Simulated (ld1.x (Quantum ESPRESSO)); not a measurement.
# Plane-wave convergence, RRKJ potential for terbium

```
Element                 : terbium (Tb)
Generator               : ld1.x (Quantum ESPRESSO) 7.5
Type                    : norm-conserving RRKJ (Kleinman–Bylander form)
Functional              : BLYP
Relativity              : scalar-relativistic
Frozen core             : [Kr] 4d10
Valence charge          : 19
Reference configuration : 4f9 5s2 5p6 5d0 6s2 6p0
Partial waves           : 5s (bound): rc 1.35 bohr; 5p (bound): rc 1.90 bohr; 5d (bound, empty): rc 2.30 bohr; 4f (bound): rc 1.45 bohr
Local potential         : all-electron potential smoothed inside 1.25 bohr (lloc = -2)
Core correction         : none
rho0                    : 0.01
```

Occupied shells without a wave of their own: 6s. They enter only through the test configuration that unscreens the potential.

The pseudo-atom Hamiltonian at the reference potential is diagonalised in spherical Bessel functions j_l(qr) that vanish at 20 bohr, with q² up to the cutoff. All-electron valence levels (Ry): 5s -3.4728, 6s -0.2632, 5p -1.8072, 6p -0.0760, 5d -0.0861, 4f -0.2059.

**Question.** How do the lowest levels (Ry) of each channel move with the cutoff, and are there ghosts?

**Answer.**

```tsv
cutoff (Ry)	s #1	s #2	p #1	p #2	p #3	d #1	f #1	Σ f·Δε (mRy)
8	-2.8517	-0.2259	-1.7073	-0.0698	0.0460	-0.0556	0.0886	4578.1
18	-3.2622	-0.2500	-1.7797	-0.0761	0.0435	-0.0859	0.0886	3274.7
30	-3.4145	-0.2617	-1.8034	-0.0766	0.0433	-0.0861	0.0886	2804.4
50	-3.4322	-0.2636	-1.8071	-0.0767	0.0432	-0.0861	0.0886	2743.0
70	-3.4607	-0.2672	-1.8072	-0.0767	0.0432	-0.0861	0.0884	2676.7
110	-3.4727	-0.2688	-1.8072	-0.0767	0.0432	-0.0861	-0.2034	23.0
160	-3.4729	-0.2688	-1.8072	-0.0767	0.0432	-0.0861	-0.2056	2.5
260	-3.4729	-0.2688	-1.8072	-0.0767	0.0432	-0.0861	-0.2059	0.2
400	-3.4729	-0.2688	-1.8072	-0.0767	0.0432	-0.0861	-0.2059	0.0
```

Result: no extra level below or beside the all-electron valence levels (s, p, d, f tested); 10 mRy is reached at 140 Ry and 1 mRy at 200 Ry.

No test is counted, since the test run did not reproduce the reference configuration.

The calculation behind this took 7.8 s on one thread (processor not recorded).
